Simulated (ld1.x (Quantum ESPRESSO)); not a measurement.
## PBEsol ultrasoft dataset for dysprosium, fully relativistic all-electron reference.

The input file (ld1.x (Quantum ESPRESSO) 7.5):

```
&input
   title='Dy', zed=66., rel=2, dft='PBESOL', iswitch=3,
   config='[Xe] 4f10 5d0 6s1 6p1', rel_dist='average',
   nld=7, rlderiv=4.10, eminld=-4.0, emaxld=5.0, deld=0.02
 /
 &inputp
   pseudotype=3, tm=.true., lloc=-1, rcloc=2.65,
   nlcc=.false.,
   file_pseudopw='Dy.UPF', file_wfcaegen='ae.wfc', file_wfcncgen='nc.wfc', file_beta='beta', file_chi='chi', file_wfcusgen='us.wfc'
 /
8
6S  1  0   1.00   0.00  3.00  3.80  0.0
6S  1  0   0.00   1.00  3.00  3.80  0.0
5P  2  1   6.00   0.00  2.05  2.85  0.0
6P  3  1   1.00   0.00  2.05  2.85  0.0
5D  3  2   0.00   0.00  2.00  2.55  0.0
5D  3  2   0.00   0.20  2.00  2.55  0.0
4F  4  3  10.00   0.00  0.80  0.90  0.0
4F  4  3   0.00   0.10  0.80  0.90  0.0
 &test
   configts(1)='4f10 5p6 5d0 6s1 6p1'
 /
```

Command:

```bash
ld1.x < Dy.in > Dy.out
```

The program printed (shortened: banner, matrices, multipoles, cross overlaps and the repeated all-electron block are left out):

```
[... start of the log left out ...]
     Computing logarithmic derivative in   4.12314

       Warning: n=2, l=1 expected 0 nodes, found 1
       Setting wfc to zero for this iteration
       (This warning will only be printed once per wavefunction)

       Zero norm: self consistency problem; state:  3 (l=  1, j=0.5)
       Zero norm: self consistency problem; state:  4 (l=  1, j=1.5)
       Zero norm: self consistency problem; state:  7 (l=  0, j=0.5)

       Warning: n=4, l=3 expected 0 nodes, found 1
       Setting wfc to zero for this iteration
       (This warning will only be printed once per wavefunction)

       Zero norm: self consistency problem; state:  1 (l=  3, j=2.5)
       Zero norm: self consistency problem; state:  2 (l=  3, j=3.5)
       Zero norm: self consistency problem; state:  3 (l=  1, j=0.5)
       Zero norm: self consistency problem; state:  4 (l=  1, j=1.5)
       Zero norm: self consistency problem; state:  7 (l=  0, j=0.5)

       Warning: n=3, l=1 expected 1 nodes, found 2
       Setting wfc to zero for this iteration
       (This warning will only be printed once per wavefunction)

       Zero norm: self consistency problem; state:  8 (l=  1, j=0.5)
       Zero norm: self consistency problem; state:  9 (l=  1, j=1.5)
       Zero norm: self consistency problem; state:  3 (l=  1, j=0.5)
       Zero norm: self consistency problem; state:  4 (l=  1, j=1.5)
       Zero norm: self consistency problem; state:  7 (l=  0, j=0.5)

 %%%%%%%%%%%%%%%%%%%%%%%%%%%%%%%%%%%%%%%%%%%%%%%%%%%%%%%%%%%%%%%%%%%%%%%%%%%%%%
     Error in routine chargeps (1):
     negative rho
 %%%%%%%%%%%%%%%%%%%%%%%%%%%%%%%%%%%%%%%%%%%%%%%%%%%%%%%%%%%%%%%%%%%%%%%%%%%%%%

     stopping ...
```

The run stopped because the pseudo-density turned negative during the self-consistent test, most likely because a state had been found with a wrong node count and its wave set to zero before.

The run took about 2 s on one core of a shared server CPU.
